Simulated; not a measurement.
Fl, configuration [Rn] 5f14 6d10 7s2 7p2 (a chosen configuration; the ground configuration is not known). Calculated with a radial shooting solver on a logarithmic mesh with Libxc functionals: Dirac Kohn-Sham, PBE, spin-unpolarised, spherical densities, point nucleus; open shells fill j = l - 1/2 first.

Normalised radial functions P(r) = r R(r) (large component), r in bohr:

r,6d3/2,6d5/2,7p3/2
0.001965,0.0005,0.0001,0.0024
0.00275,0.0009,0.0003,0.0042
0.003817,0.0019,0.0007,0.0072
0.005342,0.0039,0.0018,0.0120
0.007415,0.0080,0.0042,0.0192
0.01038,0.0166,0.0100,0.0294
0.0144,0.0332,0.0221,0.0409
0.02016,0.0646,0.0470,0.0502
0.02798,0.1151,0.0902,0.0485
0.03916,0.1845,0.1549,0.0249
0.05479,0.2421,0.2186,-0.0221
0.07606,0.2191,0.2190,-0.0645
0.1064,0.0415,0.0776,-0.0503
0.1478,-0.2270,-0.1760,0.0349
0.2068,-0.3183,-0.3091,0.0934
0.287,0.0031,-0.0567,0.0048
0.4016,0.4408,0.3794,-0.1257
0.5575,0.3299,0.3645,-0.0524
0.7802,-0.3530,-0.2354,0.1587
1.092,-0.8911,-0.8029,0.1767
1.516,-0.8690,-0.8690,-0.0642
2.121,-0.5225,-0.5788,-0.3538
2.944,-0.2156,-0.2705,-0.4971
4.12,-0.0570,-0.0850,-0.4746
5.719,-0.0093,-0.0176,-0.3475
8.003,-0.0007,-0.0019,-0.1849
11.11,0.0000,-0.0001,-0.0688
15.55,0.0000,0.0000,-0.0161

6d3/2: eigenvalue -16.911 eV, 3 radial nodes at r = 0.112, 0.286, 0.666 bohr, <r> = 1.50 bohr, 90 % of the charge inside 2.23 bohr. 6d5/2: eigenvalue -12.666 eV, 3 radial nodes at r = 0.119, 0.299, 0.697 bohr, <r> = 1.62 bohr, 90 % of the charge inside 2.44 bohr. 7p3/2 (empty): eigenvalue -1.379 eV, 5 radial nodes at r = 0.0474, 0.131, 0.290, 0.606, 1.41 bohr, <r> = 4.44 bohr, 90 % of the charge inside 7.01 bohr.

The run behind this needed 0.27 s (wall time) on one thread (processor not recorded).
